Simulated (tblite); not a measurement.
Compound: C2H8F2GeSi.
Geometry (GFN2-xTB, Å), atoms numbered from 1 in this order:
```xyz
14
C2H8F2GeSi angstrom
F      2.7676    1.4200   -0.2772
C      1.4934    0.9920   -0.4845
F      1.5330    0.2193   -1.6117
Si     0.8423   -0.0474    1.0151
C     -0.5268   -1.1339    0.2894
Ge    -1.7697   -0.1656   -0.9011
H      0.8942    1.8791   -0.7364
H      1.9774   -0.8199    1.5203
H      0.3600    0.9344    1.9904
H     -0.0803   -1.9452   -0.2861
H     -1.0974   -1.5950    1.0949
H     -2.3977    0.9896   -0.1837
H     -2.8800   -1.0802   -1.3230
H     -1.1167    0.3524   -2.1337
```

Level: GFN2-xTB in tblite, geometry and Hessian alike; calculated harmonic values, unscaled, isolated species. Errors from tens to a few hundred cm⁻¹ against measured bands are possible. Modes of hydrogen on germanium and silicon can be 10 to 20 % off. One conformer, not necessarily the lowest.

Harmonic wavenumbers (cm⁻¹): 33.2, 52.9, 90.3, 120.3, 157.5, 266.3, 290.1, 429.9, 464.9, 473.3, 490.8, 553.9, 597.8, 663.9, 675.5, 721.1, 753.8, 767.8, 813.7, 860.5, 870.3, 992.5, 1002.1, 1078.6, 1104.6, 1234.6, 1275.9, 1419.9, 1977.6, 2049.7, 2110.6, 2253.8, 2278.6, 2877.0, 2966.9, 2976.6.

A = 3223, B = 882.6, C = 762.0 MHz; mass 171.958 u (most abundant isotopes); point group C1, symmetry number 1.

Q: What is the zero-point energy?

A: ½Σν̃ = 18873 cm⁻¹ = 225.77 kJ/mol.

Q: Give the ideal-gas entropy at 500 K and 1 bar in the rigid-rotor, harmonic-oscillator model (classical rotation).

A: Translation 183.80, rotation 129.39, vibration 197.15: S = 510.3 J/(mol K).

Q: And Cp and H(500 K) − H(0)?

A: Cp = 206.28 J/(mol K), of which vibrations give 173.02 (their classical limit is 36 R = 299.3); H(500 K) − H(0) = 64.66 kJ/mol without the zero-point energy, 48.03 from vibrations.

Q: What must be added to the electronic energy to get the Gibbs energy at 500 K and 1 bar?

A: ZPE + [H(500 K) − H(0)] − T·S = 225.77 + 64.66 − 255.17 = 35.26 kJ/mol.

Q: Which modes carry the vibrational entropy at 500 K?

A: 33.2 cm⁻¹: 27.84; 52.9 cm⁻¹: 23.97; 90.3 cm⁻¹: 19.54; 120.3 cm⁻¹: 17.18; 157.5 cm⁻¹: 14.97; 266.3 cm⁻¹: 10.73 J/(mol K); the other 30 give 82.92 together.

Q: How do the functions run with temperature in this model?

A: 
```csv
T (K),S (J/(mol K)),Cp (J/(mol K)),H − H(0) (kJ/mol),G − H(0) (kJ/mol),ln q(vib)
50,255.3,58.3,2.24,-10.52,0.85
100,301.4,76.1,5.62,-24.52,2.26
298.15,417.9,151.2,28.11,-96.50,7.33
373.15,454.5,175.1,40.37,-129.23,9.16
750,602.4,246.9,121.74,-330.02,17.63
1000,677.1,272.1,186.85,-490.25,22.52
```

q(vib) and H(0) count from the zero-point level.

Hindered rotation and anharmonicity are outside this model. Other conformers, if any are populated, would add a mixing term that is left out. The structure is chiral; the term R ln 2 for an equal mix with its mirror image is left out.

Time and hardware: the GFN2-xTB harmonic vibrations run behind this (14 atoms in its input) needed 0.74 s on one thread of Arm Neoverse N1. The host was shared, so the time is rough.
